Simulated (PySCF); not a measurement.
B(H)3(HNMe2) cation (C2H10BN), SMILES B.CNC (of its parts, which are bonded in the computed structure), charge +1, multiplicity 2.

The structure is a stationary point at B3LYP-D3(BJ)/def2-SVP. The multiplicity is an assumed one; no other spin state was optimised. The isomer is the one that the SMILES or the coordinates give; other isomers of the formula were not compared.

Calculation: TDA-ωB97X/def2-SVPD (PySCF 2.14.0).

Vertical excitations. Isolated molecule, no solvent.

Computed excitation energies, oscillator strengths and character:
```csv
state,energy (eV),λ (nm),f,main pairs
root 1,4.26,291,0.000,β HOMO→LUMO 89 %
root 2,6.00,207,0.003,β HOMO−1→LUMO 76 %
root 3,6.84,181,0.000,β HOMO−2→LUMO 84 %
root 4,7.08,175,0.001,β HOMO−3→LUMO 79 %
root 5,7.66,162,0.003,β HOMO−4→LUMO 94 %
root 6,8.00,155,0.024,α HOMO→LUMO 74 %
root 7,8.30,149,0.028,"α HOMO→LUMO+1 35 %, β HOMO−5→LUMO 23 %, β HOMO−6→LUMO 16 %"
root 8,8.55,145,0.005,"α HOMO→LUMO+1 36 %, β HOMO−5→LUMO 25 %, β HOMO−6→LUMO 14 %"
root 9,8.84,140,0.145,"α HOMO→LUMO+2 58 %, α HOMO→LUMO+5 16 %"
root 10,9.19,135,0.024,"β HOMO−6→LUMO 50 %, β HOMO−5→LUMO 43 %"
```
Unrestricted roots are not spin-pure.
